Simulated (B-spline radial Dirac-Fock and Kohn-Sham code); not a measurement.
K-line shifts caused by a second vacancy in Bk⁶⁺

System: the Bk⁶⁺ ion, [Rn] 5f5.

Calculated with a radial finite-basis atomic code, using multi-electron Dirac-Fock with separately optimised hole states, Breit and Lamb-shift corrections added in first order. Each two-hole energy is an average over J within one jj subconfiguration, not an observable level; in light atoms, where LS coupling holds, the j-resolved values are not observed lines, and for a K spectator the Kα1 hypersatellite is nearly forbidden. Correlation energy is missing from these numbers.

Lines without a spectator: Kα2 (K-L2) 107177.6 eV, Kα1 (K-L3) 112113.3 eV, Kβ3 (K-M2) 125398.8 eV, Kβ1 (K-M3) 126561.2 eV. Shifts in eV with one spectator hole (a dash: not computed, or left out as unreliable):

```tsv
spectator hole	Kα2	Kα1	Kβ3	Kβ1
K (1s)	+1545.4	+1766.1	+2033.7	+2087.2
L2 (2p1/2)	+225.4	+335.8	–	+561.9
L3 (2p3/2)	+115.1	+146.8	+326.6	–
M2 (3p1/2)	–	+59.0	+96.5	+116.4
M3 (3p3/2)	+20.09	–	+62.9	+67.4
M4 (3d3/2)	+5.33	+3.53	–	–
M5 (3d5/2)	-1.19	+5.07	–	–
```

Run: 55 s of CPU time on 1 thread of Neoverse-V2 (shared host), peak memory 0.62 GiB.
